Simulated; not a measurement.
Reaction (formal exchange of groups at the Si–Al bond): `O[SiH2][Al]([OH])[OH]` + `BC` → `CB[SiH2]O` + `[OH][AlH][OH]`

Isolated molecules relaxed with PBE0-D4/def2-TZVP; ΔE leaves out vibrations. CCSD(T)/CBS is the MP2 limit (def2-TZVPP, def2-QZVPP) plus CCSD(T) − MP2 in def2-TZVPP, frozen cores. This one scheme is used for every species. Functionals use def2-TZVPP. One conformer a species, not always the lowest.

```
             level  ΔE (kJ/mol)  difference from CCSD(T)/CBS
            PBE-D4         21.8                          2.6
           ωB97X-V         19.1                         -0.1
               PBE         22.0                          2.8
              PBE0         21.9                          2.7
    MP2/def2-TZVPP         18.3                         -0.9
   CCSD/def2-TZVPP         18.3                         -0.9
CCSD(T)/def2-TZVPP         18.5                         -0.7
    MP2/def2-QZVPP         18.5                         -0.7
     MP2/CBS(def2)         18.9                         -0.3
    CCSD/CBS(def2)         18.9                         -0.3
       CCSD(T)/CBS         19.2                            0
```

Largest T1 diagnostic among the species: 0.013.

CCSD(T)/CBS has its own doubt, a few kJ/mol and more with outer-core shells, so smaller differences from it don't rank the levels.

Wall times of runs on species here (6 to 11 atoms): PBE-D4/def2-TZVPP single point (4 runs), 0.45 to 3 s each; CCSD(T)/def2-TZVPP single point (4 runs), 2.7 s to 6.2 min each. They ran on 2 to 4 threads of Arm Neoverse V2 or Intel Xeon 6975P-C (where recorded). Some hosts were shared, so the times are rough. The program was a development build.
